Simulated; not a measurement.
Values are calculated unless marked as measured or tabulated.
Ra, 88 electrons, occupied as [Rn] 7s2 (the NIST ground configuration).

Level of theory: scalar-relativistic Kohn-Sham, PBE, spin-polarised, spherical densities, finite nucleus; Fermi nuclear charge, rms radius 5.7211 fm (a radial shooting solver on a logarithmic mesh with Libxc functionals).

Energy parts (eV):
part                       energy
total                  -679276.44
kinetic                 784443.33
electron-nucleus      -1707678.64
Hartree                 255826.20
exchange-correlation    -11867.33

Orbitals (lengths in bohr, moments of r in powers of bohr):
[
 {"orbital": "1s", "occ.": "2", "eigenvalue (eV)": "-104120.1", "<1/r>": "113.5"},
 {"orbital": "2s", "occ.": "2", "eigenvalue (eV)": "-19137.31", "<1/r>": "26.72"},
 {"orbital": "2p", "occ.": "6", "eigenvalue (eV)": "-16133.93", "<1/r>": "22.83"},
 {"orbital": "3s", "occ.": "2", "eigenvalue (eV)": "-4747.386", "<1/r>": "9.882"},
 {"orbital": "3p", "occ.": "6", "eigenvalue (eV)": "-3903.133", "<1/r>": "8.773"},
 {"orbital": "3d", "occ.": "10", "eigenvalue (eV)": "-3117.903", "<1/r>": "8.180"},
 {"orbital": "4s", "occ.": "2", "eigenvalue (eV)": "-1164.671", "<1/r>": "4.293"},
 {"orbital": "4p", "occ.": "6", "eigenvalue (eV)": "-888.2800", "<1/r>": "3.815"},
 {"orbital": "4d", "occ.": "10", "eigenvalue (eV)": "-592.3675", "<1/r>": "3.443"},
 {"orbital": "4f", "occ.": "14", "eigenvalue (eV)": "-272.5500", "<1/r>": "3.087"},
 {"orbital": "5s", "occ.": "2", "eigenvalue (eV)": "-242.1704", "<1/r>": "1.891"},
 {"orbital": "5p", "occ.": "6", "eigenvalue (eV)": "-159.6477", "<1/r>": "1.633"},
 {"orbital": "5d", "occ.": "10", "eigenvalue (eV)": "-69.2236", "<1/r>": "1.322"},
 {"orbital": "6s", "occ.": "2", "eigenvalue (eV)": "-34.9211", "<1/r>": "0.7786"},
 {"orbital": "6p", "occ.": "6", "eigenvalue (eV)": "-16.5896", "<1/r>": "0.6120"},
 {"orbital": "7s", "occ.": "2", "eigenvalue (eV)": "-3.2795", "<1/r>": "0.2628"}
]

The highest occupied level is 7s at -3.280 eV. Summed over all electrons, <r^2> = 109.8 bohr^2, which gives a Langevin (diamagnetic) susceptibility term of -87 x 10^-6 cm^3/mol. The electron density at the nucleus is 4.848e+06 e/bohr^3 (large components only). For comparison, the ionisation energy in NIST's Atomic Spectra Database is 5.278 eV (measured). In exact Kohn-Sham theory the highest level is minus the ionisation energy, but local and semilocal functionals leave it too shallow, through self-interaction and a potential that decays too fast; potentials with the right tail come closer. The density falls to 0.001 e/bohr^3 at r = 5.51 bohr.

Beside tabulated values, note that scalar-relativistic runs lack spin-orbit coupling.

The calculation behind this needed 0.29 s on one thread (processor not recorded).
